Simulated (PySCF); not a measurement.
Gas-phase reaction: 4 CH3GeH3 + 2 C4H6 (cyclic) → 4 GeH3 + 3 C4H8 (cyclic)

Method: PySCF energies plus ideal-gas RRHO corrections (1 bar). † marks an energy on the PBE0/def2-TZVP geometry and frequencies; other levels use their own. MP2 freezes the core. Open shells (unrestricted): GeH3 (multiplicity 2); the rest are closed-shell singlets. Ge: all electrons, no relativistic terms. GeH3: computed as isolated molecules; such fragments, hydroxides, amides, oligomers or adducts are transient or little studied in the gas. MP2 isn't extrapolated to the basis-set limit; its ΔH°(298 K) is 430.1 kJ in def2-SVP and 507.5 kJ in def2-TZVPP. The harmonic model lacks anharmonicity and excited electronic states, which grow with temperature; levels with a mode under 35 cm⁻¹ are left out. Internal rotation in CH3GeH3 is treated as a harmonic vibration of one conformer, which makes the entropy rough.

| level | ΔE electronic, kJ | ΔH°(298 K), kJ | ΔS°(298 K), J/K | ΔG°(2000 K), kJ |
|---|---|---|---|---|
| BLYP/def2-TZVP† | 481 | 488 | 107 | 332 |
| MP2/def2-TZVPP† | 501 | 507 | 107 | 352 |
| PBE0/def2-QZVP† | 440 | 446 | 107 | 291 |
| PBE0/def2-SVP† | 417 | 424 | 107 | 268 |
| PBE0/def2-TZVP | 442 | 448 | 107 | 293 |
| r2SCAN/def2-TZVP† | 452 | 459 | 107 | 303 |
| ωB97M-V/def2-TZVP† | 469 | 475 | 107 | 320 |
| ωB97X-V/def2-TZVP† | 480 | 486 | 107 | 331 |
ΔH° is lowest at PBE0/def2-SVP† and highest at MP2/def2-TZVPP†. No reference value is set beside these.
